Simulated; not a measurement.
Basis-set extrapolation for `NCC([SiH3])S` (PBE0-D4/def2-TZVP geometry, frozen core, the Gaussian-basis code of the program). Multiplicity 1, RHF reference.

|  | def2-TZVPP | def2-QZVPP |
| --- | --- | --- |
| HF | -821.951687 | -821.978477 |
| MP2 correlation | -0.875897 | -0.938287 |
| CCSD(T) correlation | -0.977376 | not run |

Energies in hartree. Use E(X) = E(∞) + A·exp(−7.88·√X) for Hartree–Fock and E(X) = E(∞) + B·X^(−2.97) for correlation, with X = 3 and 4, and add CCSD(T) minus MP2 of the smaller set to the MP2 limit.

**Question.** What is the CCSD(T) energy at the basis-set limit?

**Answer.** HF limit: -821.978477 + (-0.026790) × 0.13774 = -821.98217. MP2 limit: -0.938287 + (-0.062390) × 0.74074 = -0.98450. Higher-order term: -0.977376 − (-0.875897) = -0.10148. Total: -823.06815 hartree, 365.2 kJ/mol below CCSD(T)/def2-TZVPP.

Wall times of runs on this molecule (14 atoms): PBE0-D4/def2-TZVPP single point, 4.5 s; CCSD(T)/def2-TZVPP single point, 7.1 min. They ran on 4 threads of Intel Xeon Platinum 8488C. The hosts were shared, so the times are rough. The program was a development build.
